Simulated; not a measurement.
Reactions of F₂H₅NSi₂ (`F[SiH2]N[SiH2]F`).

Program: an electronic-structure code. Geometries: PBE0-D4/def2-TZVP. ΔE: electronic, gas phase. CCSD(T)/CBS is the MP2 limit (def2-TZVPP, def2-QZVPP) plus CCSD(T) − MP2 in def2-TZVPP, frozen cores. This one scheme is used for every species. Functionals use def2-TZVPP. B3LYP here is the variant with VWN-RPA as its local correlation; programs differ in this. def2 core potentials past Kr. For Ge, Se, Te outer-core shells are correlated without core-valence functions, which leaves a few kJ/mol of doubt a bond. Scalar relativity is left out up to krypton. Each species was taken in one conformer, which may not be the lowest.

```
                                                                    reaction  B3LYP-D4 (kJ/mol)  B2PLYP (kJ/mol)
                        `F[SiH2]N[SiH2]F` + CH₃OH → `CO[SiH2]N[SiH2]F` + H–F                 45               48
   `F[SiH2]N[SiH2]F` + `O[SiH2][SiH3]` → `F[SiH2]O[SiH2][SiH3]` + `N[SiH2]F`                -59              -58
         `F[SiH2]N[SiH2]F` + `CN[SiH2]F` → `CN([SiH2]F)[SiH2]F` + `N[SiH2]F`                  3                5
                `F[SiH2]N[SiH2]F` + `CC(C)F` → `F[SiH2]N[SiH](F)F` + propane               -211             -216
          `F[SiH2]N[SiH2]F` + `[AlH2][Cl]` → `F[SiH2][AlH][Cl]` + `N[SiH2]F`                 82               86
             `F[SiH2]N[SiH2]F` + `CC[SiH3]` → `F[SiH2]CC[SiH3]` + `N[SiH2]F`                 80               84
`F[SiH2]N[SiH2]F` + `[BH2][GeH2][OH]` → `[BH2][GeH2][O][SiH2]F` + `N[SiH2]F`                -54              -56
                                     `F[SiH2]N[SiH2]F` → `N[Si](F)(F)[SiH3]`                 54               61
                `F[SiH2]N[SiH2]F` + `OC[TeH]` → `OC[Te][SiH2]F` + `N[SiH2]F`                 14               16
                      `F[SiH2]N[SiH2]F` + H₂Se → `F[SiH2][SeH]` + `N[SiH2]F`                 10                9
```

Q: Give the CCSD(T)/CBS values in the same order. (Best estimate.)

A: the program gave: 42, -56, 2, -219, 86, 81, -53, 59, 14, 8 kJ/mol.

Largest T1 diagnostic: 0.012, for `F[SiH2]O[SiH2][SiH3]`.

Wall-clock times of runs on species here (2 to 14 atoms): PBE0-D4/def2-TZVPP single point (23 runs), 0.15 to 11 s each on 2 to 4 threads, plus one NVIDIA H100 GPU for 2 of the runs; CCSD(T)/def2-QZVPP single point (4 runs), 0.75 to 87 s each on 2 to 4 threads; PBE0-D4/def2-TZVP relaxation (23 runs), 0.76 s to 2.1 min each on 2 to 4 threads, plus one NVIDIA H100 GPU for 2 of the runs; PBE0-D4/def2-TZVP vibrational analysis (18 runs), 1.2 s to 3.2 min each on 2 to 4 threads. They ran on various AMD EPYC, Arm Neoverse and Intel Xeon processors (where recorded). Some hosts and some GPUs were shared, so the times are rough. The program was a development build.
